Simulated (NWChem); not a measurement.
Molecule: BNH$_{4}$Cl$_{2}$; SMILES of its parts B(Cl)Cl.N

```xyz
8

B     -0.2029     0.5430     0.0000
H     -0.3775     1.7418     0.0000
Cl     0.5841    -0.0710     1.5448
Cl     0.5841    -0.0710    -1.5448
N     -1.6661    -0.1511     0.0000
H     -1.5573    -1.1692     0.0000
H     -2.1934     0.1157     0.8344
H     -2.1934     0.1157    -0.8344
```
Atoms are numbered in this order, from 1.

Results from NWChem. Structure relaxed at the PBE0/def2-SVP level. Level: PBE0/def2-SVPD; the question gives the wavelength of the field.

**Question.** Estimate the computed values for field static. Quantities: isotropic polarisability (bohr³); anisotropy (bohr³).

**Answer.** 
- isotropic polarisability (bohr³): 56.0
- anisotropy (bohr³): 12.1
